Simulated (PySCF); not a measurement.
A PySCF script (with the pyscf-properties extension) for the NMR shieldings of SMILES [SiH3]O[SiH2][GeH2][GeH3], Ge₂H₁₀OSi₂, on a GFN2-xTB geometry:

```python
import basis_set_exchange as bse
import numpy as np
from pyscf import gto, dft
from pyscf.prop import nmr

atoms = """
Si   -2.444822    0.657552   -0.249202
O    -1.858054   -0.754987    0.292011
Si   -0.597928   -1.714823    0.622743
Ge    1.320456   -0.835885   -0.395950
Ge    2.114621    1.322148    0.241316
H    -2.728218    1.461055    0.937492
H    -1.423528    1.286480   -1.093711
H    -3.633786    0.282155   -1.005522
H    -0.473297   -1.733869    2.082382
H    -0.977899   -3.024762    0.098436
H     1.244168   -0.821958   -1.912142
H     2.498316   -1.774314   -0.211452
H     3.298251    1.833547   -0.534486
H     1.094961    2.420984    0.121875
H     2.562347    1.404665    1.675903
"""
names = dict.fromkeys(["Si", "O", "Ge", "H"], "pcSseg-1")
basis = {el: gto.basis.parse(bse.get_basis(n, elements=[el], fmt="nwchem")) for el, n in names.items()}
mol = gto.M(atom=atoms, basis=basis, charge=0, verbose=0)
mf = dft.RKS(mol, xc="PBE0")
mf.grids.level = 2
mf.grids.alignment = dft.numint.BLKSIZE   # the property module wants whole blocks of grid points
mf.conv_tol = 1e-9
mf.kernel()

calc = nmr.RKS(mf)   # GIAO
C = mf.mo_coeff
Co = C[:, mf.mo_occ > 0]
resp = mf.gen_response(singlet=True, hermi=2)
def vind(x):   # induced exchange potential for any number of trial vectors
    d = np.einsum("pi,xij,qj->xpq", C, 2 * x.reshape(-1, C.shape[1], Co.shape[1]), Co, optimize=True)
    return np.einsum("xpq,pi,qj->xij", resp(d - d.transpose(0, 2, 1)), C, Co, optimize=True).ravel()
mo1, _ = nmr.rhf.solve_mo1(calc, with_cphf=vind)
sigma = calc.kernel(mo1)
for i, s in enumerate(sigma):   # ppm
    print("%2d %-2s %9.2f" % (i, mol.atom_pure_symbol(i), np.trace(s) / 3))
```

Q: Give the expected output.

A: 
```
 0 Si    388.03
 1 O     336.87
 2 Si    370.92
 3 Ge   1739.88
 4 Ge   1674.62
 5 H      26.64
 6 H      26.62
 7 H      26.64
 8 H      25.96
 9 H      25.90
10 H      28.20
11 H      28.64
12 H      28.19
13 H      28.33
14 H      28.33
```

These numbers come from an equivalent density-fitted implementation of the same equations, which agrees with the script to about 0.01 ppm for H and up to a few tenths of a ppm for heavy atoms, so last digits may differ.

Relativistic effects, spin–orbit coupling among them, are left out; they matter for Ge and for the light atoms bonded to it.

Size and cost of the density-fitted run: 197 basis functions, 39 s wall time on 1 thread of an Arm Neoverse V2, shared host; peak memory 0.85 GiB.
